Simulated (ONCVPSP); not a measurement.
## Pseudopotential generation for Am (Z = 95): ONCV, PBE, scalar-relativistic.

americium, optimised norm-conserving Vanderbilt (ONCV), made with ONCVPSP 4.0.1 (PBE, scalar-relativistic). Core [Xe] 4f14 5d10, reference 5f7 6s2 6p6 7s2. Waves: 6s+7s: rc 2.40 bohr, ncon 3, nbas 6, qcut 4.8 1/bohr, 2 projectors; 6p: rc 1.65 bohr, ncon 5, nbas 9, qcut 5.1 1/bohr, 3 projectors, debl 0.7 Ha; d scattering state at 0.11 Ha: rc 2.40 bohr, ncon 4, nbas 7, qcut 3.4 1/bohr, 3 projectors, debl 1.6 Ha; 5f: rc 1.85 bohr, ncon 4, nbas 8, qcut 9.2 1/bohr, 2 projectors, debl 3.5 Ha. Local part: polynomial inside 1.65 bohr (lpopt 5, dvloc0 0 Ha). Core correction: polynomial model core, fcfact 0.35.

In the p channel the program set the typed energies aside and used -0.840, 0.250, 0.950 Ha. In the d channel the program set the typed energies aside and used 0.050, 1.650, 3.250 Ha.

All-electron outer shells of the reference configuration (PBE, scalar-relativistic, ld1.x):

```
shell  level (eV)  outermost node (bohr)  outermost maximum (bohr)
   6s      -50.82                   0.73                      1.26
   6p      -22.86                   0.83                      1.52
   7s       -3.88                   1.66                      3.43
   5f       -2.53                   0.41                      0.96
```

**Question.** Does the generator finish with these settings?

**Answer.** Yes, a potential is produced and its reference levels are reproduced.

**Question.** Estimate the cutoffs (Ha) at which the residual kinetic energy of the hardest occupied pseudo-wave falls to 1 and 0.1 mHa per electron.

**Answer.** 34 Ha and 72 Ha.

**Question.** What does a ghost test show?

**Answer.** Ghosts flagged at negative energy: p at -206.1 eV; GHOST(+) flagged for s at 41.3 eV, p at 371.2 eV. A true bound ghost makes a file unfit for plane-wave use.

Its largest configuration-test error is -13 meV (5f7 6s2 6p6 7s0). 1 of 4 tests not solved or not reliable.

Cost: the ONCVPSP run behind this took 8.4 s (wall time) on one thread (processor not recorded).
